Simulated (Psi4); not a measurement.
H11Si6, charge +1, singlet, geometry from GFN2-xTB (a state made from the parent by changing its charge); HF/STO-3G (Psi4).

Here is a job for Psi4.
```
memory 2 GB

molecule mol {
1 1
Si   -2.049018    0.200723    0.807343
Si   -0.959590    2.035057   -0.208830
Si    1.354091    1.811751    0.222046
Si    2.187192   -0.307070   -0.388028
Si    0.481681   -1.771851   -1.076507
Si   -1.103970   -1.970478    0.667813
H    -3.304651    0.446369    1.534450
H    -1.668895    3.275514    0.128771
H    -1.291290    1.776720   -1.622661
H     1.459422    1.995394    1.678850
H     2.051516    2.948159   -0.380103
H     3.246611   -0.185745   -1.390493
H     2.807939   -0.903650    0.802771
H     0.885466   -3.096707   -1.544442
H    -0.285428   -1.169152   -2.185111
H    -0.457125   -2.101081    1.985963
H    -2.188961   -2.959687    0.658289
}

set {
  basis sto-3g
  reference rhf
  d_convergence 1e-4
}

energy('scf')
print_variables()
```

The log (banner, timings and long lists left out):

```
   => Loading Basis Set <=

    Name: STO-3G
    Role: ORBITAL
    Keyword: BASIS

         ---------------------------------------------------------
                                   SCF
               by Justin Turney, Rob Parrish, Andy Simmonett
                          and Daniel G. A. Smith
                              RHF Reference
         ---------------------------------------------------------

  ==> Geometry <==

    Molecular point group: c1
    Full point group: C1

    Geometry (in Angstrom), charge = 1, multiplicity = 1:

       Center              X                  Y                   Z               Mass
    ------------   -----------------  -----------------  -----------------  -----------------
         SI          -2.042073493688     0.200867860252     0.805495763180    27.976926534650
         SI          -0.952645493688     2.035201860252    -0.210677236820    27.976926534650
         SI           1.361035506312     1.811895860252     0.220198763180    27.976926534650
         SI           2.194136506312    -0.306925139748    -0.389875236820    27.976926534650
         SI           0.488625506312    -1.771706139748    -1.078354236820    27.976926534650
         SI          -1.097025493688    -1.970333139748     0.665965763180    27.976926534650
         H           -3.297706493688     0.446513860252     1.532602763180     1.007825032230
         H           -1.661950493688     3.275658860252     0.126923763180     1.007825032230
         H           -1.284345493688     1.776864860252    -1.624508236820     1.007825032230
         H            1.466366506312     1.995538860252     1.677002763180     1.007825032230
         H            2.058460506312     2.948303860252    -0.381950236820     1.007825032230
         H            3.253555506312    -0.185600139748    -1.392340236820     1.007825032230
         H            2.814883506312    -0.903505139748     0.800923763180     1.007825032230
         H            0.892410506312    -3.096562139748    -1.546289236820     1.007825032230
         H           -0.278483493688    -1.169007139748    -2.186958236820     1.007825032230
         H           -0.450180493688    -2.100936139748     1.984115763180     1.007825032230
         H           -2.182016493688    -2.959542139748     0.656441763180     1.007825032230

  Running in c1 symmetry.

  Rotational constants: A =      0.03390  B =      0.03165  C =      0.01863 [cm^-1]
  Rotational constants: A =   1016.15171  B =    948.69742  C =    558.38051 [MHz]
  Nuclear repulsion =  659.095102376139266

  Charge       = 1
  Multiplicity = 1
  Electrons    = 94
  Nalpha       = 47
  Nbeta        = 47

  ==> Algorithm <==

  SCF Algorithm Type is DF.
  DIIS enabled.
  MOM disabled.
  Fractional occupation disabled.
  Guess Type is SAD.
  Energy threshold   = 1.00e-06
  Density threshold  = 1.00e-04
  Integral threshold = 1.00e-12

  ==> Primary Basis <==

  Basis Set: STO-3G
    Blend: STO-3G
    Number of shells: 41
    Number of basis functions: 65
    Number of Cartesian functions: 65
    Spherical Harmonics?: true
    Max angular momentum: 1

   => Loading Basis Set <=

    Name: (STO-3G AUX)
    Role: JKFIT
    Keyword: DF_BASIS_SCF

  ==> Integral Setup <==

  SCF_SUBTYPE=INCORE selected. In-core MEM_DF algorithm will be used.
  Using in-core AOs.

  ==> MemDFJK: Density-Fitted J/K Matrices <==

    J tasked:                   Yes
    K tasked:                   Yes
    wK tasked:                   No
    Algorithm:                 Core
    Schwarz Cutoff:           1E-12
    Mask sparsity (%):      13.2071
    Fitting Condition:        1E-10

   => Auxiliary Basis Set <=

  Basis Set: (STO-3G AUX)
    Blend: DEF2-UNIVERSAL-JKFIT
    Number of shells: 294
    Number of basis functions: 966
    Number of Cartesian functions: 1150
    Spherical Harmonics?: true
    Max angular momentum: 4

  Minimum eigenvalue in the overlap matrix is 2.9282541278E-01.
  Reciprocal condition number of the overlap matrix is 1.4784493017E-01.
    Using symmetric orthogonalization.

  ==> Pre-Iterations <==

  SCF Guess: Superposition of Atomic Densities via on-the-fly atomic UHF (no occupation information).

   -------------------------
    Irrep   Nso     Nmo
   -------------------------
     A         65      65
   -------------------------
    Total      65      65
   -------------------------

  ==> Iterations <==

                           Total Energy        Delta E     RMS |[F,P]|

   @DF-RHF iter SAD: -1713.89490031975265   -1.71389e+03   0.00000e+00
   @DF-RHF iter   1: -1719.88191059442488   -5.98701e+00   3.67747e-03 ADIIS/DIIS
   @DF-RHF iter   2: -1719.94389713906980   -6.19865e-02   6.47258e-04 ADIIS/DIIS
   @DF-RHF iter   3: -1719.94595835688824   -2.06122e-03   1.74698e-04 ADIIS/DIIS
   @DF-RHF iter   4: -1719.94622492161193   -2.66565e-04   2.77321e-05 DIIS
   @DF-RHF iter   5: -1719.94623332621813   -8.40461e-06   6.64068e-06 DIIS
   @DF-RHF iter   6: -1719.94623386789453   -5.41676e-07   1.44931e-06 DIIS
  Energy and wave function converged.

  ==> Post-Iterations <==

    Orbital Energies [Eh]
    ---------------------

    Doubly Occupied:

[...]
    Virtual:

[...]
    Final Occupation by Irrep:
              A
    DOCC [    47 ]
    NA   [    47 ]
    NB   [    47 ]

  @DF-RHF Final Energy: -1719.94623386789453

   => Energetics <=

    Nuclear Repulsion Energy =            659.0951023761392662
    One-Electron Energy =               -3696.9786521810010527
    Two-Electron Energy =                1317.9373159369674795
    Total Energy =                      -1719.9462338678945343

Computation Completed

Properties will be evaluated at   0.000000,   0.000000,   0.000000 [a0]

Properties computed using the SCF density matrix

 Multipole Moments:

 ------------------------------------------------------------------------------------
     Multipole            Electronic (a.u.)      Nuclear  (a.u.)        Total (a.u.)
 ------------------------------------------------------------------------------------

 L = 1.  Multiply by 2.5417464519 to convert [e a0] to [Debye]
 Dipole X            :         -3.0866855            1.2467205           -1.8399650
 Dipole Y            :          0.0682214            0.0259719            0.0941933
 Dipole Z            :          1.0009352           -0.3316195            0.6693157
 Magnitude           :                                                    1.9601855

 ------------------------------------------------------------------------------------

  Variable Map:
  ----------------------------------------------------------------------------
[...]
  Array Variable Map:
  ----------------------------------------------------------------------------
[...]
[...]
```
